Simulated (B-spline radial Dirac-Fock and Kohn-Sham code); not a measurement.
**Lr: scattering cross sections and density moments**

System: atomic lawrencium, [Rn] 5f14 7s2 7p1.

The computed values come from a radial B-spline solver: Dirac-Fock densities.

| Property | Result |
| --- | --- |
| Sum of ⟨r⟩ | 61.01 bohr |
| Sum of ⟨r²⟩ | 106.6 bohr² |
| Sum of ⟨1/r⟩ | 976.47 per bohr |
| Langevin diamagnetic susceptibility | -84.4 × 10⁻⁶ cm³/mol |
| Lamb shielding (α²/3)Σ⟨1/r⟩ | 17330 ppm |

Coherent scattering is the Thomson cross section weighted by f₀², without anomalous dispersion; incoherent scattering is Klein-Nishina weighted by S. The Lamb formula is the non-relativistic shielding expression. Electron correlation is left out.

```csv
hν (keV),coherent (b),incoherent (b),incoherent per electron (b)
1,6771,1.655,0.0161
2,6233,4.098,0.0398
5,4568,10.33,0.100
8.0478,3342,15.34,0.149
10,2802,18.08,0.176
17.4793,1631,26.12,0.254
20,1401,28.12,0.273
30,836.3,33.58,0.326
50,406.8,38.95,0.378
100,135.4,41.41,0.402
200,41.42,38.00,0.369
500,7.854,28.80,0.280
1000,2.112,21.45,0.208
```

Incoherent scattering overtakes coherent scattering between 200 and 500 keV.
